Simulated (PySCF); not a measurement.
Ga(Cl)2(OH)(OH2) (Cl2GaH3O2), SMILES O.[OH][Ga]([Cl])[Cl] (of its parts, which are bonded in the computed structure), neutral, multiplicity 1.

Geometry: B3LYP-D3(BJ)/def2-SVP. The structure was generated by enumeration; whether it is a known compound was not checked. The values are those of a single conformer.

Two levels are set side by side: PBE/def2-TZVP (PySCF) and ωB97X/def2-TZVP (PySCF). Same geometry, gas phase. Differences are taken from unrounded values.

| quantity | ωB97X | PBE | PBE minus ωB97X |
|---|---|---|---|
| orbital gap (eV) | 12.40 | 5.35 | -7.05 |
| highest occupied level (eV) | -11.22 | -7.18 | 4.04 |
| lowest empty level (eV) | 1.18 | -1.83 | -3.01 |
| dipole moment (D) | 3.53 | 3.49 | -0.04 |
| mean polarisability (bohr³) | 57.9 | 62.3 | 4.4 |

Without exact exchange PBE keeps part of each electron's self-repulsion, which lifts occupied levels and narrows the gap. Loosely held outer electrons make PBE densities more polarisable. Differences between two approximate levels are no errors against the true value.

Rough cost on one machine, each run with all the roots and properties that it gave: ωB97X against PBE within a factor of 2.
